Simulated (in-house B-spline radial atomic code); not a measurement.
**BP86 excitations of Og6+**

Method: BP86. Computed with an all-electron radial atomic-structure program (B-spline basis): linear response of the closed shell [Rn] 5f14 6d10 7s2 with the functional's adiabatic kernel; scalar-relativistic (spin-free one-electron X2C), finite nucleus, no spin-orbit coupling, no double excitations, S, P, D and F terms only; shells from n = 5 respond. Only terms of natural parity with L up to 3 were computed.

The configuration is carried over from the isoelectronic series.

Spin-orbit coupling is strong here, so these LS terms don't match observed levels.

Command:
```bash
python run_td.py task.json out
```
Settings (radii: box in bohr, nucleus in fm):
```
Z                        118
electrons                112
configuration            [Rn] 5f14 6d10 7s2
hamiltonian              x2c
method                   b88,p86
box_radius               14.35
rms_radius               6.13519
intervals                69
```

Time taken, with all properties: 3 s on 1 thread of Intel(R) Xeon(R) Platinum 8488C (Sapphire Rapids), on a shared host.

The lowest states, in the order of their Tamm-Dancoff energies; the method's threshold (minus the highest occupied level) is 87.62 eV. Labels give the largest channel, * marks a mixed state, and oscillator strengths are full-response dipole values. Semilocal kernels can invert the small singlet-triplet splittings of Rydberg terms. Energies in eV:

```json
{"state": "7s → 7p 3P", "full response": "25.074", "Tamm-Dancoff": "25.122", "oscillator strength": "-"}
{"state": "7s → 7p 1P", "full response": "27.604", "Tamm-Dancoff": "27.884", "oscillator strength": "1.49"}
{"state": "6d → 7p 3P", "full response": "36.60", "Tamm-Dancoff": "36.63", "oscillator strength": "-"}
{"state": "6d → 7p 3F", "full response": "36.65", "Tamm-Dancoff": "36.68", "oscillator strength": "-"}
{"state": "6d → 7p 1F", "full response": "37.41", "Tamm-Dancoff": "37.41", "oscillator strength": "-"}
{"state": "6d → 7p 1P", "full response": "38.75", "Tamm-Dancoff": "38.91", "oscillator strength": "1.63"}
{"state": "7s → 6f 3F", "full response": "42.25", "Tamm-Dancoff": "42.28", "oscillator strength": "-"}
{"state": "7s → 6f 1F", "full response": "43.48", "Tamm-Dancoff": "43.51", "oscillator strength": "-"}
{"state": "7s → 8s 3S", "full response": "46.40", "Tamm-Dancoff": "46.40", "oscillator strength": "-"}
{"state": "7s → 7d 3D", "full response": "46.68", "Tamm-Dancoff": "46.69", "oscillator strength": "-"}
{"state": "7s → 7d 1D", "full response": "?", "Tamm-Dancoff": "?", "oscillator strength": "-"}
{"state": "7s → 8s 1S", "full response": "46.95", "Tamm-Dancoff": "46.98", "oscillator strength": "-"}
{"state": "6d → 6f 3P", "full response": "?", "Tamm-Dancoff": "?", "oscillator strength": "-"}
{"state": "6d → 6f 3F", "full response": "53.82", "Tamm-Dancoff": "53.84", "oscillator strength": "-"}
{"state": "6d → 6f 1F", "full response": "55.24", "Tamm-Dancoff": "55.29", "oscillator strength": "-"}
{"state": "7s → 8p 1P", "full response": "55.41", "Tamm-Dancoff": "55.42", "oscillator strength": "0.245"}
{"state": "7s → 8p 3P", "full response": "55.46", "Tamm-Dancoff": "55.46", "oscillator strength": "-"}
{"state": "6d → 7d 3S", "full response": "57.65", "Tamm-Dancoff": "57.67", "oscillator strength": "-"}
{"state": "6d → 8s 3D", "full response": "57.75", "Tamm-Dancoff": "57.76", "oscillator strength": "-"}
{"state": "6d → 8s 1D", "full response": "57.98", "Tamm-Dancoff": "57.98", "oscillator strength": "-"}
{"state": "6d → 7d 3D", "full response": "58.25", "Tamm-Dancoff": "58.25", "oscillator strength": "-"}
{"state": "6d → 7d 1D", "full response": "58.60", "Tamm-Dancoff": "58.61", "oscillator strength": "-"}
```

Question: Where does 6d → 6f 3P lie?

Answer: At 53.09 eV in full response, 53.14 eV in Tamm-Dancoff.

Question: Where does 7s → 7d 1D lie?

Answer: At 46.95 eV in full response, 46.96 eV in Tamm-Dancoff.

Question: How large is the singlet-triplet splitting of 7s → 7p (P terms) in Tamm-Dancoff?

Answer: 2.76 eV, from the unrounded values.

Question: What polarisabilities and dispersion coefficient does the method give?

Answer: Dipole 4.778 bohr³, quadrupole 8.047 bohr⁵, C6 31.83 hartree·bohr⁶ for two such species.
